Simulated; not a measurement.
The astatine ion At3+, configuration [Hg] 6p2. All-electron calculation, Dirac Kohn-Sham, PBE, spin-unpolarised, spherical densities, point nucleus; open shells are shared between the two j in proportion to 2j + 1. Program: a radial shooting solver on a logarithmic mesh with Libxc functionals.

Normalised radial functions P(r) = r R(r) (large component), r in bohr:

r	5p3/2	5d3/2	5d5/2
0.0005901	0.0008	0.0000	0.0000
0.0008062	0.0014	0.0000	0.0000
0.00111	0.0025	0.0000	0.0000
0.001517	0.0044	0.0001	0.0000
0.002089	0.0079	0.0002	0.0001
0.002854	0.0139	0.0004	0.0002
0.00393	0.0244	0.0009	0.0004
0.005369	0.0414	0.0018	0.0010
0.007334	0.0687	0.0038	0.0025
0.0101	0.1115	0.0083	0.0058
0.0138	0.1705	0.0174	0.0131
0.019	0.2454	0.0363	0.0291
0.02596	0.3151	0.0716	0.0602
0.03575	0.3412	0.1345	0.1178
0.04884	0.2604	0.2267	0.2057
0.06672	0.0303	0.3334	0.3128
0.09189	-0.2996	0.3957	0.3859
0.1255	-0.4779	0.3058	0.3185
0.1729	-0.2231	-0.0120	0.0252
0.2362	0.3748	-0.4167	-0.3774
0.3252	0.6916	-0.5640	-0.5606
0.4443	0.1715	-0.1775	-0.2250
0.607	-0.7781	0.5355	0.4662
0.8359	-1.2454	1.0478	1.0073
1.142	-0.9302	1.0072	1.0146
1.573	-0.3850	0.6088	0.6414
2.149	-0.0900	0.2419	0.2680
2.959	-0.0096	0.0551	0.0651
4.042	-0.0004	0.0066	0.0085
5.522	0.0000	0.0003	0.0005
7.605	0.0000	0.0000	0.0000
10.39	0.0000	0.0000	0.0000

5p3/2: eigenvalue -139.00 eV, 3 radial nodes at r = 0.0688, 0.196, 0.471 bohr, <r> = 0.920 bohr, 90 % of the charge inside 1.32 bohr. 5d3/2: eigenvalue -71.815 eV, 2 radial nodes at r = 0.171, 0.483 bohr, <r> = 1.09 bohr, 90 % of the charge inside 1.62 bohr. 5d5/2: eigenvalue -67.854 eV, 2 radial nodes at r = 0.176, 0.496 bohr, <r> = 1.13 bohr, 90 % of the charge inside 1.67 bohr.

The calculation behind this took 0.19 s (wall time) on one thread of Arm Neoverse V2. The host was shared with other jobs, which can slow a run.
